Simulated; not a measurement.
Results of a calculation; reference values are marked as such.
Species: Cn I. Configuration: [Rn] 5f14 6d10 7s2 (a chosen configuration; the ground configuration is not known).

Code: a radial shooting solver on a logarithmic mesh with Libxc functionals. Model: Dirac Kohn-Sham, BLYP, spin-unpolarised, spherical densities, point nucleus.

Energy parts (eV):
total: -1293259.04
kinetic: 1895098.49
electron-nucleus: -3629458.75
Hartree: 460381.78
exchange-correlation: -19280.57

Orbitals (lengths in bohr, moments of r in powers of bohr; r(max) is where P^2 peaks):
[
 {"orbital": "1s1/2", "occ.": "2", "eigenvalue (eV)": "-192976.9", "r(max)": "0.005187", "<r>": "0.009717"},
 {"orbital": "2s1/2", "occ.": "2", "eigenvalue (eV)": "-39216.97", "r(max)": "0.03435", "<r>": "0.03995"},
 {"orbital": "2p1/2", "occ.": "2", "eigenvalue (eV)": "-37964.56", "r(max)": "0.02249", "<r>": "0.03114"},
 {"orbital": "2p3/2", "occ.": "4", "eigenvalue (eV)": "-27054.05", "r(max)": "0.03458", "<r>": "0.04462"},
 {"orbital": "3s1/2", "occ.": "2", "eigenvalue (eV)": "-10488.32", "r(max)": "0.09919", "<r>": "0.1062"},
 {"orbital": "3p1/2", "occ.": "2", "eigenvalue (eV)": "-9938.126", "r(max)": "0.09051", "<r>": "0.09848"},
 {"orbital": "3p3/2", "occ.": "4", "eigenvalue (eV)": "-7299.164", "r(max)": "0.1139", "<r>": "0.1225"},
 {"orbital": "3d3/2", "occ.": "4", "eigenvalue (eV)": "-6535.375", "r(max)": "0.08611", "<r>": "0.1044"},
 {"orbital": "3d5/2", "occ.": "6", "eigenvalue (eV)": "-6087.941", "r(max)": "0.09180", "<r>": "0.1109"},
 {"orbital": "4s1/2", "occ.": "2", "eigenvalue (eV)": "-2987.434", "r(max)": "0.2200", "<r>": "0.2281"},
 {"orbital": "4p1/2", "occ.": "2", "eigenvalue (eV)": "-2730.139", "r(max)": "0.2150", "<r>": "0.2243"},
 {"orbital": "4p3/2", "occ.": "4", "eigenvalue (eV)": "-1978.838", "r(max)": "0.2578", "<r>": "0.2682"},
 {"orbital": "4d3/2", "occ.": "4", "eigenvalue (eV)": "-1607.757", "r(max)": "0.2438", "<r>": "0.2596"},
 {"orbital": "4d5/2", "occ.": "6", "eigenvalue (eV)": "-1487.405", "r(max)": "0.2548", "<r>": "0.2711"},
 {"orbital": "4f5/2", "occ.": "6", "eigenvalue (eV)": "-1000.352", "r(max)": "0.2082", "<r>": "0.2504"},
 {"orbital": "4f7/2", "occ.": "8", "eigenvalue (eV)": "-964.9724", "r(max)": "0.2128", "<r>": "0.2558"},
 {"orbital": "5s1/2", "occ.": "2", "eigenvalue (eV)": "-769.8769", "r(max)": "0.4387", "<r>": "0.4518"},
 {"orbital": "5p1/2", "occ.": "2", "eigenvalue (eV)": "-657.5310", "r(max)": "0.4439", "<r>": "0.4604"},
 {"orbital": "5p3/2", "occ.": "4", "eigenvalue (eV)": "-442.6663", "r(max)": "0.5246", "<r>": "0.5468"},
 {"orbital": "5d3/2", "occ.": "4", "eigenvalue (eV)": "-287.4282", "r(max)": "0.5422", "<r>": "0.5785"},
 {"orbital": "5d5/2", "occ.": "6", "eigenvalue (eV)": "-257.2801", "r(max)": "0.5648", "<r>": "0.6042"},
 {"orbital": "6s1/2", "occ.": "2", "eigenvalue (eV)": "-136.0833", "r(max)": "0.8707", "<r>": "0.9259"},
 {"orbital": "6p1/2", "occ.": "2", "eigenvalue (eV)": "-96.4221", "r(max)": "0.9174", "<r>": "0.9927"},
 {"orbital": "5f5/2", "occ.": "6", "eigenvalue (eV)": "-74.6606", "r(max)": "0.6084", "<r>": "0.7035"},
 {"orbital": "5f7/2", "occ.": "8", "eigenvalue (eV)": "-68.3526", "r(max)": "0.6209", "<r>": "0.7206"},
 {"orbital": "6p3/2", "occ.": "4", "eigenvalue (eV)": "-52.2191", "r(max)": "1.114", "<r>": "1.232"},
 {"orbital": "6d3/2", "occ.": "4", "eigenvalue (eV)": "-9.9316", "r(max)": "1.347", "<r>": "1.670"},
 {"orbital": "7s1/2", "occ.": "2", "eigenvalue (eV)": "-9.4016", "r(max)": "2.064", "<r>": "2.457"},
 {"orbital": "6d5/2", "occ.": "6", "eigenvalue (eV)": "-6.7675", "r(max)": "1.436", "<r>": "1.835"}
]

The highest occupied level is 6d5/2 at -6.767 eV. Summed over all electrons, <r^2> = 78.92 bohr^2, which gives a Langevin (diamagnetic) susceptibility term of -62.5 x 10^-6 cm^3/mol.

Run time: the run behind this took 4.9 s (wall time) on one thread (processor not recorded).
